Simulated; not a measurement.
Z-matrix (Å, degrees):
```
Si
C 1 1.7389
H 2 1.0804 1 136.46
H 1 1.4974 2 130.11 3 32.63
Si 2 1.8171 3 132.30 1 152.44
C 1 1.8236 4 125.70 2 -141.57
H 6 1.0891 1 121.80 4 13.07
H 6 1.0896 7 110.56 1 137.79
```
Charge 0, multiplicity 1.

Computed with frozen-core CCSD(T)/cc-pVTZ // PBE0-D4/def2-TZVP.

```
Property                        Value
----------------------  -------------
HF energy               -655.88565 Ha
MP2 correlation energy    -0.55225 Ha
```

Question: Estimate the CCSD correlation energy, the (T) correction, the total energy and the T1 diagnostic.

Answer: 
```yaml
CCSD correlation energy: -0.58488 Ha
"(T) correction": -0.03289 Ha
CCSD(T) total energy: -656.50342 Ha
T1 diagnostic: 0.019
```
